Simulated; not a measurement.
All-electron atom: Ts in [Rn] 5f14 6d10 7s2 7p5 (a chosen configuration; the ground configuration is not known).

Method: Dirac Kohn-Sham, PBE, spin-unpolarised, spherical densities, point nucleus; open shells are shared between the two j in proportion to 2j + 1; computed with a radial shooting solver on a logarithmic mesh with Libxc functionals.

Energy parts (eV):
part                       energy
total                 -1465061.13
kinetic                2315275.16
electron-nucleus      -4269215.40
Hartree                 510043.22
exchange-correlation    -21164.12

Orbitals (lengths in bohr, moments of r in powers of bohr; r(max) is where P^2 peaks):
orbital     occ.  eigenvalue (eV)    r(max)
1s1/2          2        -219134.7  0.004490
2s1/2          2        -45617.70   0.03120
2p1/2          2        -44170.26   0.01965
2p3/2          4        -29987.16   0.03281
3s1/2          2        -12344.29   0.09106
3p1/2          2        -11722.01   0.08270
3p3/2          4        -8259.202    0.1080
3d3/2          4        -7438.596   0.08130
3d5/2          6        -6891.524   0.08723
4s1/2          2        -3615.008    0.2026
4p1/2          2        -3323.790    0.1974
4p3/2          4        -2322.008    0.2433
4d3/2          4        -1918.579    0.2293
4d5/2          6        -1767.741    0.2405
4f5/2          6        -1240.311    0.1953
4f7/2          8        -1195.293    0.2000
5s1/2          2        -989.4845    0.4018
5p1/2          2        -859.9906    0.4054
5p3/2          4        -563.7796    0.4898
5d3/2          4        -389.9409    0.5025
5d5/2          6        -350.1054    0.5248
6s1/2          2        -206.8157    0.7807
6p1/2          2        -157.9580    0.8152
5f5/2          6        -141.9961    0.5519
5f7/2          8        -132.8707    0.5634
6p3/2          4         -88.7029     1.003
6d3/2          4         -33.8873     1.150
6d5/2          6         -27.6677     1.214
7s1/2          2         -24.5794     1.670
7p1/2    1.66667         -12.5771     1.887
7p3/2    3.33333          -4.7535     2.580

The highest occupied level is 7p3/2 at -4.753 eV. The density falls to 0.001 e/bohr^3 at r = 4.92 bohr.

The calculation behind this took 0.27 s (wall time) on one thread of Intel Xeon Platinum 8488C. The host was shared with other jobs, which can slow a run.
